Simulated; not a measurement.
Values are calculated unless marked as measured or tabulated.
Ionisation ladder of dysprosium, from Dy44+ to Dy65+. Each ion is in the ground configuration listed by NIST, and IE = E(next ion) - E(this ion), with E = 0 for the bare nucleus. Level of theory: non-relativistic Kohn-Sham, LDA (Slater exchange, Perdew-Wang correlation), spin-unpolarised, spherical densities, point nucleus; relativity is left out, which matters for an element this heavy (a radial shooting solver on a logarithmic mesh with Libxc functionals).

species,configuration,E (hartree),"IE, Delta-SCF (eV)","IE, NIST (eV)",kind,error (eV)
Dy44+,[Ar] 3d4,-10062.6517,3577.6,3607,theory,-29.4
Dy45+,[Ar] 3d3,-9931.1768,3695.7,3725,theory,-29.3
Dy46+,[Ar] 3d2,-9795.3617,3815.1,3852,theory,-36.9
Dy47+,[Ar] 3d1,-9655.1580,3935.8,3970,theory,-34.2
Dy48+,[Ar],-9510.5190,4259.5,4303,theory,-43.5
Dy49+,[Ne] 3s2 3p5,-9353.9844,4365.3,4407,theory,-41.7
Dy50+,[Ne] 3s2 3p4,-9193.5631,4471.6,4523,theory,-51.4
Dy51+,[Ne] 3s2 3p3,-9029.2364,4578.2,4629,theory,-50.8
Dy52+,[Ne] 3s2 3p2,-8860.9898,4685.1,4945,theory,-259.9
Dy53+,[Ne] 3s2 3p1,-8688.8151,4791.9,5066,theory,-274.1
Dy54+,[Ne] 3s2,-8512.7152,5007.7,5296,theory,-288.3
Dy55+,[Ne] 3s1,-8328.6852,5102.8,5412,theory,-309.2
Dy56+,[Ne],-8141.1621,11995.5,12081,theory,-85.5
Dy57+,[He] 2s2 2p5,-7700.3341,12284.5,12370,theory,-85.5
Dy58+,[He] 2s2 2p4,-7248.8876,12575.0,12690,theory,-115.0
Dy59+,[He] 2s2 2p3,-6786.7647,12866.7,12986,theory,-119.3
Dy60+,[He] 2s2 2p2,-6313.9231,13158.8,14144,theory,-985.2
Dy61+,[He] 2s2 2p1,-5830.3467,13450.0,14495,theory,-1045.0
Dy62+,[He] 2s2,-5336.0671,13857.0,14936,theory,-1079.0
Dy63+,[He] 2s1,-4826.8320,14081.6,15228.1,theory,-1146.5
Dy64+,[He],-4309.3438,58172,61736.6,theory,-3564.9
Dy65+,1s1,-2171.5722,59091,63073.2,theory,-3981.7

Reference values: NIST Atomic Spectra Database (exp. = measured, semi-emp. = semi-empirical, theory = theoretical value adopted there). The ionisation energy per charge of the ion left behind rises most, in proportion, at Dy64+ ([He]), from 220.02 to 894.95 eV. Relativity is left out here, which matters for elements this heavy. Spin polarisation and multiplet splitting are left out, so open shells lie too high by an amount that depends on their filling.

Beside tabulated values, note that spin-unpolarised runs miss the spin-polarisation part of the exchange energy of open shells.

Run times: 22 timed runs behind this took 0.01 to 0.05 s of wall time each (median 0.03 s), on one thread (processor not recorded).
